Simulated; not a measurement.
Consider the substitution at a C–N bond: `OBNCO` + `OB[SiH3]` → `OCOB[SiH3]` + `NBO`.

Isolated molecules relaxed with PBE0-D4/def2-TZVP; ΔE leaves out vibrations. CCSD(T)/CBS is the MP2 limit (def2-TZVPP, def2-QZVPP) plus CCSD(T) − MP2 in def2-TZVPP, frozen cores. This one scheme is used for every species. DFT in def2-TZVPP. B3LYP here is the variant with VWN-RPA as its local correlation; programs differ in this. Each species was taken in one conformer, which may not be the lowest.

```json
{"level": "PBE-D4", "ΔE (kJ/mol)": "3.1", "difference from CCSD(T)/CBS": "0.1"}
{"level": "r2SCAN-D4", "ΔE (kJ/mol)": "-0.7", "difference from CCSD(T)/CBS": "-3.7"}
{"level": "PBE0-D4", "ΔE (kJ/mol)": "3.4", "difference from CCSD(T)/CBS": "0.4"}
{"level": "PBE", "ΔE (kJ/mol)": "5.7", "difference from CCSD(T)/CBS": "2.7"}
{"level": "r2SCAN", "ΔE (kJ/mol)": "-0.1", "difference from CCSD(T)/CBS": "-3.1"}
{"level": "B3LYP", "ΔE (kJ/mol)": "4.5", "difference from CCSD(T)/CBS": "1.5"}
{"level": "SCS-MP2/def2-TZVPP", "ΔE (kJ/mol)": "3.6", "difference from CCSD(T)/CBS": "0.6"}
{"level": "CCSD(T)/def2-TZVPP", "ΔE (kJ/mol)": "2.6", "difference from CCSD(T)/CBS": "-0.4"}
{"level": "HF/CBS(def2)", "ΔE (kJ/mol)": "1.8", "difference from CCSD(T)/CBS": "-1.2"}
{"level": "MP2/CBS(def2)", "ΔE (kJ/mol)": "4.8", "difference from CCSD(T)/CBS": "1.8"}
{"level": "CCSD(T)/CBS", "ΔE (kJ/mol)": "3.0", "difference from CCSD(T)/CBS": "0"}
```

Largest T1 diagnostic among the species: 0.014.

The D4 term adds −4.2 kJ/mol with B3LYP and −2.3 kJ/mol with PBE0; it sums over pairs of atoms, weighted by their polarisabilities, and B3LYP, whose exchange is more repulsive, gets the larger term.

CCSD(T)/CBS has its own doubt, a few kJ/mol and more with outer-core shells, so smaller differences from it don't rank the levels.

Wall times of runs on species here (7 to 12 atoms): PBE-D4/def2-TZVPP single point (4 runs), 1.5 to 2.8 s each on 2 to 4 threads; r2SCAN-D4/def2-TZVPP single point (4 runs), 2.9 to 4.6 s each on 2 to 4 threads; PBE0-D4/def2-TZVP relaxation (4 runs), 15 to 44 s each on 2 to 4 threads, plus one NVIDIA H100 GPU for one of the runs; PBE0-D4/def2-TZVP vibrational analysis (3 runs), 57 s to 2.2 min each on 2 to 4 threads. They ran on various AMD EPYC and Arm Neoverse processors (where recorded). Some hosts and some GPUs were shared, and the program was a development build.
